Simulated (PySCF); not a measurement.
Isomers of C6H4ClF, one GFN2-xTB conformer each. Single-point energies are computed at PBE0/pcSseg-1 (PySCF, gas phase, no added dispersion term), electronic only.

Question: Rank them by PBE0/pcSseg-1 energy, lowest first (kJ/mol).
A. `FC1=CC=CC=C1Cl`
B. `Fc1ccc(Cl)cc1`
C. `Fc1cccc(Cl)c1`
D. `C=C1C=C(Cl)/C1=C\F`

Answer: C (0.0), B (1.0), A (8.5), D (281.3).

As drawn, the lowest has an aromatic ring, which the highest lacks; the highest has a four-membered ring and a C=C bond outside aromatic rings, which the lowest lacks. Neighbours about 10 kJ/mol apart or less (Fc1cccc(Cl)c1 and Fc1ccc(Cl)cc1; Fc1ccc(Cl)cc1 and Fc1ccccc1Cl) can change places with a better method, another conformer or zero-point energy. GFN2-xTB itself gives, in the same order: 0.0, 0.0, 10.9, 253.1. Both levels put the same isomer lowest; measured from each level's own lowest isomer, the values differ by up to 28.2 kJ/mol (C=C1C=C(Cl)/C1=C\F: 253.1 against 281.3).

Which frontier levels, dipoles and rotational constants go with these structures?

```tsv
SMILES	HOMO (eV, PBE0/pcSseg-1)	LUMO (eV)	dipole (D)	A, B, C (MHz)
Fc1cccc(Cl)c1	-7.41	-0.85	1.59	3458, 1182, 880.8
Fc1ccc(Cl)cc1	-7.19	-0.89	0.18	5711, 962.7, 823.9
Fc1ccccc1Cl	-7.36	-0.83	2.62	2920, 1558, 1016
C=C1C=C(Cl)/C1=C\F	-6.86	-1.30	2.04	2173, 1500, 887.4
```

Run times: 4 timed runs behind this (PBE0/pcSseg-1 NMR shielding; inputs of 12 atoms) needed 13 to 32 s of wall time each, on one thread (processor not recorded).
